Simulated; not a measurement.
Lv I, configuration [Rn] 5f14 6d10 7s2 7p3 6f1 (a chosen configuration; the ground configuration is not known). Method: scalar-relativistic Kohn-Sham, RPBE, spin-polarised, spherical densities, finite nucleus; open shells are filled with parallel spins first (spin-orbit coupling, left out, can overturn this in heavy ions); Fermi nuclear charge, rms radius 6.12 fm (estimated from 0.836 A^(1/3) + 0.57 fm); computed with a radial shooting solver on a logarithmic mesh with Libxc functionals.

Unscreened Slater integrals over Kohn-Sham orbitals (hartree). They are taken over the spin-up orbitals.

integral,value
"F0(6f,6f)",0.057081
"F2(6f,6f)",0.033027
"F4(6f,6f)",0.022584
"F6(6f,6f)",0.016945
"F0(6f,7p)",0.070585
"F2(6f,7p)",0.0050576
"G2(6f,7p)",0.00091206
"G4(6f,7p)",0.00058593
"F0(6f,7s)",0.070680
"G3(6f,7s)",0.00026626
"F0(6f,6d)",0.070711
"F2(6f,6d)",0.0014611
"F4(6f,6d)",0.00020236
"G1(6f,6d)",0.00019383
"G3(6f,6d)",0.00011406
"G5(6f,6d)",7.9311e-05
"F0(7p,7p)",0.32099
"F2(7p,7p)",0.17656
"F0(7p,7s)",0.36787
"G1(7p,7s)",0.18130
"F0(7p,6d)",0.38986
"F2(7p,6d)",0.13571
"G1(7p,6d)",0.057020
"G3(7p,6d)",0.046864
"F0(7s,7s)",0.46171
"F0(7s,6d)",0.52088
"G2(7s,6d)",0.17357
"F0(6d,6d)",0.64005
"F2(6d,6d)",0.34391
"F4(6d,6d)",0.23293

Derived for the open shells (J is the average intra-shell exchange parameter used in DFT+U). 7p: J = F2/5 = 0.03531 hartree. 6f: F4/F2 = 0.684, F6/F2 = 0.513, J = (286 F2 + 195 F4 + 250 F6)/6435 = 0.002811 hartree.

Cost: the run behind this needed 0.62 s (wall time) on one thread (processor not recorded).
